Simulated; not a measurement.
A set of 12 reactions (ligand exchange), with CCSD(T)/CBS values in kJ/mol:

```csv
reaction,ΔE
`[CH3][GaH][SeH]` + `OCF` → `[CH3][GaH][O]CF` + H₂Se,43.8
`[O]=[W]([OH])([OH])([F])[Cl]` + HCl → `[O]=[W]([OH])([F])([Cl])[Cl]` + H₂O,-10.3
`[CH3][GaH][SeH]` + `C=N` → `C=[N][GaH][CH3]` + H₂Se,91.3
`[CH3][GaH][SeH]` + `OCO` → `[CH3][GaH][O]CO` + H₂Se,41.5
`[CH3][GaH][SeH]` + CH₃OH → `C[O][GaH][SeH]` + CH₄,-68.3
`[OH][Ti]12345678([OH])([C@H]9[C@@H]1[C@@H]2[C@@H]3[C@H]94)[C@H]1[C@@H]5[C@@H]6[C@@H]7[C@H]18` + HCl → `[OH][Ti]12345678([Cl])([C@H]9[C@@H]1[C@@H]2[C@@H]3[C@H]94)[C@H]1[C@@H]5[C@@H]6[C@@H]7[C@H]18` + H₂O,-67.6
`[O]=[W]([OH])([OH])([F])[Cl]` + HCl → `[O]=[W]([OH])([OH])([Cl])[Cl]` + H–F,0.1
`[CH3][GaH][SeH]` + H–F → `[F][GaH][SeH]` + CH₄,-94.9
`CC[N](CC)[Ga]([Cl])[Cl]` + `O[SiH3]` → `[SiH3][O][Ga]([Cl])[Cl]` + `CCNCC`,-11.4
`[O]=[W]([OH])([OH])([F])[Cl]` + CH₃OH → `C[O][W](=[O])([OH])([OH])[F]` + HCl,-8.0
`CC[N](CC)[Ga]([Cl])[Cl]` + NH₃ → `[NH2][Ga]([Cl])[Cl]` + `CCNCC`,10.9
`CC[N](CC)[Ga]([Cl])[Cl]` + `CNC` → `C[N](C)[Ga]([Cl])[Cl]` + `CCNCC`,3.0
```

Isolated molecules relaxed with PBE0-D4/def2-TZVP; ΔE leaves out vibrations. CCSD(T)/CBS is the MP2 limit (def2-TZVPP, def2-QZVPP) plus CCSD(T) − MP2 in def2-TZVPP, frozen cores. This one scheme is used for every species. DFT in def2-TZVPP. B3LYP here is the variant with VWN-RPA as its local correlation; programs differ in this. def2 core potentials past Kr. For Ga, Se, Ti, W outer-core shells are correlated without core-valence functions, which leaves a few kJ/mol of doubt a bond. Scalar relativity is left out up to krypton. Each species was taken in one conformer, which may not be the lowest. Close contacts that the SMILES don't draw, and that count in the energies: O···Ga 2.20 Å in `[CH3][GaH][O]CO`.

Problem. Give the mean, mean absolute and largest difference (level minus CCSD(T)/CBS, kJ/mol) for: PBE0-D4, B3LYP-D4, ωB97X-V, ωB97M-V, B2PLYP, PBE, B3LYP, HF/def2-TZVPP, MP2/def2-TZVPP, SCS-MP2/def2-TZVPP, CCSD(T)/def2-TZVPP, HF/def2-QZVPP, SCS-MP2/def2-QZVPP, MP2/CBS(def2). (Estimate.)

Solution. The calculation gave: 
```
             level  mean  mean absolute  largest
           PBE0-D4   1.5            3.9      8.5
          B3LYP-D4  -0.7            5.8    -14.8
           ωB97X-V  -1.2            7.9     18.4
           ωB97M-V  -0.4            5.3     14.0
            B2PLYP  -3.0            6.3    -16.9
               PBE   0.8            7.1     16.6
             B3LYP  -1.8           10.6    -20.7
     HF/def2-TZVPP  -3.7           14.7    -36.6
    MP2/def2-TZVPP  -2.9            4.8    -12.7
SCS-MP2/def2-TZVPP  -3.7            3.9    -10.8
CCSD(T)/def2-TZVPP  -0.8            4.5      8.1
     HF/def2-QZVPP  -4.4           14.6    -37.5
SCS-MP2/def2-QZVPP  -3.6            4.3     -8.9
     MP2/CBS(def2)  -2.1            6.6    -20.7
```

The largest T1 diagnostic in the set is 0.021, for `[O]=[W]([OH])([OH])([Cl])[Cl]` (customary mark 0.02).

CCSD(T)/CBS is a level of theory with its own doubt, and the functionals carry their triple-zeta basis error, so these figures describe this set and don't rank the functionals.

Wall times of runs on species here (2 to 25 atoms): PBE0-D4/def2-TZVPP single point (29 runs), 0.15 to 12 s each on 2 to 11 threads, plus one NVIDIA H100 GPU for 4 of the runs; B97M-V/def2-TZVPP single point (24 runs), 0.45 to 13 s each on 2 to 11 threads, plus one NVIDIA H100 GPU for 3 of the runs; CCSD(T)/def2-QZVPP single point (10 runs), 0.75 to 87 s each on 2 threads, plus one NVIDIA H100 GPU for 2 of the runs; wB97M-V/def2-TZVPP single point (29 runs), 0.55 to 26 s each on 2 to 11 threads, plus one NVIDIA H100 GPU for 4 of the runs; MP2/def2-QZVPP single point (19 runs), 3.6 to 47 s each on 2 to 11 threads, plus one NVIDIA H100 GPU for 5 of the runs; PBE0-D4/def2-TZVP vibrational analysis (21 runs), 0.8 s to 4 min each on 2 to 4 threads. They ran on various AMD EPYC, Arm Neoverse and Intel Xeon processors (where recorded). Some hosts and some GPUs were shared, so the times are rough. The program was a development build.
